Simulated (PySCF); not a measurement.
Input for PySCF:
```python
from pyscf import gto, scf, dft

mol = gto.M(
    atom='''
C     0.031253    1.181916   -0.338547
O     0.244578    0.109335    0.472470
C    -0.155948   -1.132882   -0.040575
H     0.251414    2.121788    0.125724
H    -0.688309    1.107007   -1.134827
H     0.026173   -1.870495    0.739352
H    -1.220492   -1.130349   -0.301951
H     0.422761   -1.396837   -0.933325
''',
    basis='def2-svp',
    charge=0,
    spin=1,
    verbose=4,
)

mf = dft.UKS(mol)
mf.xc = 'pbe0'
mf.kernel()
```

Question: What does this run give for the dipole moment, Mulliken (on the basis functions themselves) charges in atom order, nuclear repulsion energy?

Answer: 
- dipole moment: 1.38 D
- Mulliken (on the basis functions themselves) charges in atom order: C1 0.01, O2 -0.34, C3 0.12, H4 0.05, H5 0.04, H6 0.05, H7 0.04, H8 0.04
- nuclear repulsion energy: 77.5474 Eh

These values belong to the state on which the SCF converged, which isn't shown to be the lowest.
